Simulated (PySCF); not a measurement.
Someone meant to run CASSCF(10,9)/STO-3G (PySCF) on H₄AlFO₂SSi, singlet, geometry from GFN2-xTB (such geometries of metal compounds can be far from the true shape).

The PySCF input:
```python
from pyscf import gto, scf, mcscf
import numpy

mol = gto.Mole()
mol.atom = '''
    Si   -1.71571608   -0.87045772    0.31902771
    F    -1.56694497   -1.43722933   -1.17784573
    S    -0.73822654    1.02086306    0.52056645
    Al    1.32675186    0.48081556   -0.01554044
    O     2.40460638    1.69014903   -0.27241282
    O     1.60967936   -1.13783867   -0.10180998
    H    -1.17208276   -1.91506630    1.16417303
    H    -3.11893049   -0.55268156    0.47780506
    H     2.80226594    2.54019578   -0.38050479
    H     2.06084136   -1.95386984   -0.26050504
'''
mol.basis = 'sto-3g'
mol.verbose = 4
mol.build()

mf = scf.RHF(mol)
mf.kernel()
mc = mcscf.CASSCF(mf, 9, 10)
mc.fix_spin_(ss=0.0)
mc.max_cycle_macro = 1
mc.kernel()
occ = numpy.linalg.eigvalsh(mc.fcisolver.make_rdm1(mc.ci, mc.ncas, mc.nelecas))[::-1]
ss = mc.fcisolver.spin_square(mc.ci, mc.ncas, mc.nelecas)[0]
print('natural occupations', occ.round(4), ' <S^2>', round(ss, 4))
```

It wrote (shortened):

```
max_cycle_macro = 1
max_cycle_micro = 4
conv_tol = 1e-07
conv_tol_grad = None
orbital rotation max_stepsize = 0.02
orbital rotation threshold for CI restart = 0.01
augmented hessian ah_max_cycle = 30
augmented hessian ah_conv_tol = 1e-12
augmented hessian ah_linear dependence = 1e-14
augmented hessian ah_level shift = 1e-08
augmented hessian ah_start_tol = 2.5
augmented hessian ah_start_cycle = 3
augmented hessian ah_grad_trust_region = 3
kf_trust_region = 3
kf_interval = 4
ci_response_space = 4
ci_grad_trust_region = 3
with_dep4 0
natorb = False
canonicalization = True
sorting_mo_energy = False
ao2mo_level = 2
internal_rotation = False
******** <class 'pyscf.fci.addons.SpinPenaltyFCISolver'> ********
max. cycles = 50
conv_tol = 1e-08
davidson only = True
linear dependence = 1e-12
level shift = 0.001
max iter space = 12
nroots = 1
pspace_size = 400
spin = None
CASCI E = -1165.96686863298  S^2 = 0.0000000
Set conv_tol_grad to 0.000316228
macro iter   1 ( 21 JK    4 micro), CASSCF E = -1165.97825447272  dE = -1.13858397e-02  S^2 = 0.0000000
               |grad[o]|=0.0219  |grad[c]|=0.0388  |ddm|=0.0317  |maxRot[o]|=0.309
1-step CASSCF not converged,   1 macro ( 21 JK   4 micro) steps
CASSCF canonicalization
Density matrix diagonal elements [1.99747218 1.9969081  1.98007637 1.98065633 1.99334241 0.0181503
 0.00717822 0.02291907 0.00329702]
CASSCF energy = -1165.97825447272
CASCI E = -1165.97825447272  E(CI) = -15.9848385545890  S^2 = 0.0000000
natural occupations [1.9999e+00 1.9969e+00 1.9939e+00 1.9824e+00 1.9762e+00 2.4400e-02
 1.7400e-02 7.3000e-03 1.6000e-03]  <S^2> 0.0
```

Question: Diagnose this run.

Answer: max_cycle_macro is too small. The run doesn't converge: `1-step CASSCF not converged,   1 macro ( 21 JK   4 micro) steps`. Mend: leave the default.
```diff
 mc.fix_spin_(ss=0.0)
-mc.max_cycle_macro = 1
 mc.kernel()
```
The mended run converges to -1165.99908 Eh.
